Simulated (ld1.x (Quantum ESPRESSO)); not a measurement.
# Pseudopotential generation for N (Z = 7): PAW, PBE, scalar-relativistic.

```
Element                 : N (Z = 7)
Generator               : ld1.x (Quantum ESPRESSO) 7.5
Type                    : PAW
Functional              : PBE
Relativity              : scalar-relativistic
Frozen core             : [He]
Valence charge          : 5
Reference configuration : 2s1.5 2p3.5
Partial waves           : 2s (bound): rcut 0.80, rcutus 1.05 bohr; 2s channel at -0.35 Ry: rcut 0.80, rcutus 1.05 bohr; 2p (bound): rcut 2.35, rcutus 2.65 bohr; 2p channel at -0.2 Ry: rcut 2.35, rcutus 2.65 bohr; 3d channel at 0.4 Ry: rcut 2.10, rcutus 2.40 bohr; 3d channel at 3.15 Ry: rcut 2.10, rcutus 2.40 bohr
Local potential         : all-electron potential smoothed inside 2.35 bohr (lloc = -1)
Core correction         : Bessel-smoothed model core inside 0.90 bohr
Augmentation charge     : PSQ, inside the norm-conserving radii
```

All-electron outer shells of the reference configuration (PBE, scalar-relativistic, ld1.x):

| shell | level (eV) | outermost node (bohr) | outermost maximum (bohr) |
| --- | --- | --- | --- |
| 1s | -385.14 | – | 0.15 |
| 2s | -18.81 | 0.32 | 1.02 |
| 2p | -7.30 | – | 0.97 |

(1) Is the overlap operator S = 1 + Σ q|β⟩⟨β| positive definite (Bessel basis up to 400 Ry)?

(2) Tests: 2s2 2p3; 2s2 2p2; 2s2 2p1; 2s1 2p4; 2s2 2p3.3; 2s2 2p0; 2s0 2p5. Which has the largest error in its energy relative to the reference configuration, and how large is it?

## Answers

(1) No: its lowest eigenvalue is -0.547, in the s channel, so the generalised eigenproblem breaks down once the basis is large enough.

(2) 2s2 2p0, with +790 meV (all-electron minus pseudo) on +83.78 eV.

The ghost test of this file was not conclusive. Its overlap operator is not positive definite in a basis up to 400 Ry (lowest eigenvalue s -0.55), so the file is unfit for use: the generalised eigenproblem breaks down once the basis is large enough, and its test numbers describe a broken file.

The calculation behind this took 1.1 s of wall time on one thread (processor not recorded).
